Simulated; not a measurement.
Results of a calculation; reference values are marked as such.
Species: Bk4+. Configuration: [Rn] 5f7.

Level of theory: scalar-relativistic Kohn-Sham, LDA (Slater exchange, Perdew-Wang correlation), spin-polarised, spherical densities, point nucleus; open shells are filled with parallel spins first (spin-orbit coupling, left out, can overturn this in heavy ions) (a radial shooting solver on a logarithmic mesh with Libxc functionals).

Energy parts (hartree):
part                       energy
total                 -32058.9887
kinetic                38712.1053
electron-nucleus      -81950.6939
Hartree                11682.9727
exchange-correlation    -503.3728

Orbitals (lengths in bohr, moments of r in powers of bohr; <r^-3> diverges for s and p1/2):
1s down: occ. 1; eigenvalue (hartree) -4862.722; <r> 0.01258; <r^2> 0.0002240
1s up: occ. 1; eigenvalue (hartree) -4862.722; <r> 0.01258; <r^2> 0.0002240
2s up: occ. 1; eigenvalue (hartree) -929.4911; <r> 0.05278; <r^2> 0.003325
2s down: occ. 1; eigenvalue (hartree) -929.4890; <r> 0.05278; <r^2> 0.003325
2p up: occ. 3; eigenvalue (hartree) -756.3422; <r> 0.05001; <r^-3> 59720; <r^2> 0.003070
2p down: occ. 3; eigenvalue (hartree) -756.3403; <r> 0.05001; <r^-3> 59720; <r^2> 0.003070
3s up: occ. 1; eigenvalue (hartree) -239.8876; <r> 0.1364; <r^2> 0.02133
3s down: occ. 1; eigenvalue (hartree) -239.8537; <r> 0.1364; <r^2> 0.02133
3p up: occ. 3; eigenvalue (hartree) -192.4793; <r> 0.1420; <r^-3> 14790; <r^2> 0.02342
3p down: occ. 3; eigenvalue (hartree) -192.4439; <r> 0.1420; <r^-3> 14790; <r^2> 0.02342
3d up: occ. 5; eigenvalue (hartree) -154.9043; <r> 0.1295; <r^-3> 1561; <r^2> 0.01959
3d down: occ. 5; eigenvalue (hartree) -154.8755; <r> 0.1295; <r^-3> 1561; <r^2> 0.01959
4s up: occ. 1; eigenvalue (hartree) -64.20962; <r> 0.2937; <r^2> 0.09733
4s down: occ. 1; eigenvalue (hartree) -64.18448; <r> 0.2937; <r^2> 0.09734
4p up: occ. 3; eigenvalue (hartree) -48.77140; <r> 0.3190; <r^-3> 4003; <r^2> 0.1155
4p down: occ. 3; eigenvalue (hartree) -48.74806; <r> 0.3190; <r^-3> 4002; <r^2> 0.1155
4d up: occ. 5; eigenvalue (hartree) -34.48808; <r> 0.3300; <r^-3> 388.9; <r^2> 0.1252
4d down: occ. 5; eigenvalue (hartree) -34.46235; <r> 0.3299; <r^-3> 388.9; <r^2> 0.1251
4f up: occ. 7; eigenvalue (hartree) -19.76443; <r> 0.3215; <r^-3> 88.90; <r^2> 0.1204
4f down: occ. 7; eigenvalue (hartree) -19.72859; <r> 0.3214; <r^-3> 88.92; <r^2> 0.1202
5s up: occ. 1; eigenvalue (hartree) -15.94978; <r> 0.6005; <r^2> 0.4029
5s down: occ. 1; eigenvalue (hartree) -15.84038; <r> 0.5990; <r^2> 0.4011
5p up: occ. 3; eigenvalue (hartree) -11.04477; <r> 0.6792; <r^-3> 1011; <r^2> 0.5175
5p down: occ. 3; eigenvalue (hartree) -10.90918; <r> 0.6774; <r^-3> 1020; <r^2> 0.5149
5d up: occ. 5; eigenvalue (hartree) -6.22670; <r> 0.7861; <r^-3> 82.08; <r^2> 0.7009
5d down: occ. 5; eigenvalue (hartree) -6.07106; <r> 0.7844; <r^-3> 82.86; <r^2> 0.6984
6s up: occ. 1; eigenvalue (hartree) -3.65268; <r> 1.289; <r^2> 1.850
6s down: occ. 1; eigenvalue (hartree) -3.51596; <r> 1.301; <r^2> 1.887
6p up: occ. 3; eigenvalue (hartree) -2.41788; <r> 1.566; <r^-3> 180.5; <r^2> 2.741
6p down: occ. 3; eigenvalue (hartree) -2.31750; <r> 1.593; <r^-3> 170.8; <r^2> 2.836
5f up: occ. 7; eigenvalue (hartree) -1.81701; <r> 1.104; <r^-3> 10.23; <r^2> 1.448
5f down: occ. 0; eigenvalue (hartree) -1.66549; <r> 1.127; <r^-3> 10.00; <r^2> 1.520

The highest occupied level is 5f up at -49.443 eV. For comparison, the ionisation energy in NIST's Atomic Spectra Database is 56 eV (theoretical). In exact Kohn-Sham theory the highest level is minus the ionisation energy, but local and semilocal functionals leave it too shallow, through self-interaction and a potential that decays too fast; potentials with the right tail come closer. Summed over all electrons, <r^2> = 45.73 bohr^2, which gives a Langevin (diamagnetic) susceptibility term of -36.2 x 10^-6 cm^3/mol. Spin moment in Bohr magnetons: 7.

Timing: the run behind this needed 0.45 s of wall time on one thread (processor not recorded).
